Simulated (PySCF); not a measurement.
# Am: ionisation energy

Am [Rn] 5f7 7s2 (8S) → Am⁺ [Rn] 5f7 7s1 (9S), as a difference of total energies. Computed with PySCF 2.14 in cc-pVDZ-X2C, with the spin-free X2C one-electron Hamiltonian (Gaussian nucleus). Correlated levels: valence: [Xe] 4f14 5d10 frozen. The calculations carry no spin-orbit coupling.

```csv
method,ionisation energy (eV)
UHF,4.786
MP2 (valence),5.795
SCS-MP2 (valence),5.865
CCSD (valence),5.690
CCSD(T) (valence),5.793
```

Errors of the correlated levels include the incompleteness of this basis and the frozen core.

Q: Which method comes closest to the reference value, and which is furthest?

A: The reference is 5.974 eV (measured; NIST Atomic Spectra Database, ionization energies). Closest: SCS-MP2 (valence) (error -0.109 eV); furthest: UHF (error -1.188 eV).
